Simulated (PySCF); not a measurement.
C₅H₆O₂S₂.
SMILES with atom numbers: `[CH3:1][S:2](=[O:3])(=[O:4])[c:5]1[cH:6][cH:7][s:8][cH:9]1` (hydrogens: H10, H11, H12 on C1; H13 on C6; H14 on C7; H15 on C9)

Method used: TDDFT B3LYP/def2-SVPD, vertical, gas phase, core orbitals frozen in the response (PySCF 2.14.0, density-fitted response routines). The structure is a single GFN2-xTB conformer in the gas phase; no vibrational or solvent corrections. Torsions of this conformer, `[CH3:1][S:2](=[O:3])(=[O:4])[c:5]1[cH:6][cH:7][s:8][cH:9]1`: C1–S2–C5–C6 -81°.

**Question.** What does the calculation give for the low-lying excited states?

**Answer.** 

| state | E (eV) | ν̃ (cm⁻¹) | f | \|μ\| (D) | main configurations (H = HOMO, L = LUMO) |
| --- | --- | --- | --- | --- | --- |
| S1 | 5.59 | 45080 | 0.048 | 1.51 | H→L (77%), H-1→L (12%) |
| S2 | 5.75 | 46360 | 0.046 | 1.45 | H-1→L (57%), H-2→L (23%), H→L (11%) |
| S3 | 5.95 | 47960 | 0.033 | 1.22 | H-2→L (73%), H-1→L (12%) |
| S4 | 6.13 | 49420 | 0.0031 | 0.37 | H→L+1 (72%), H→L+2 (25%) |
| S5 | 6.19 | 49930 | 0.0055 | 0.48 | H-3→L (96%) |
| S6 | 6.40 | 51590 | 0.0010 | 0.20 | H-1→L+1 (73%), H-1→L+2 (21%) |
| S7 | 6.69 | 53920 | 0.031 | 1.11 | H→L+3 (46%), H-4→L (23%), H→L+2 (20%) |
| S8 | 6.70 | 54020 | 0.0022 | 0.30 | H-4→L (74%), H→L+3 (17%) |

Triplets (Tamm–Dancoff): T1 3.85 eV, H→L (94%); T2 4.60 eV, H-1→L (93%); T3 5.37 eV, H→L+2 (48%), H→L+1 (30%).

The lowest singlet comes at 222 nm (539 kJ/mol) in the ultraviolet; it is of moderate strength; its leading configuration is HOMO→LUMO (77%). The lowest level is also the most intense of those listed (f = 0.048). Löwdin shares by element: HOMO carbon 85% or more; LUMO carbon 56% or more, sulfur 23% or more (atoms not listed hold the other 20%). The oscillator strengths of these states sum to 0.170; summed over the whole spectrum of an exact calculation they would give the number of electrons, 84 (Thomas–Reiche–Kuhn). Weighted by f, the mean energy of these states is 5.95 eV. Orbital energies (eV): HOMO-3 -8.54, HOMO-2 -8.34, HOMO-1 -7.90, HOMO -7.52, LUMO -1.52, LUMO+1 -0.33, LUMO+2 -0.19. No computed singlet lies in the visible range (380 to 750 nm); the lowest, at 222 nm, stands 2.33 eV above its violet end (3.26 eV). Singlets were solved by full linear response, triplets in the Tamm–Dancoff approximation.

Time: 92 s wall. Hardware: Arm Neoverse V1, one thread, shared host.
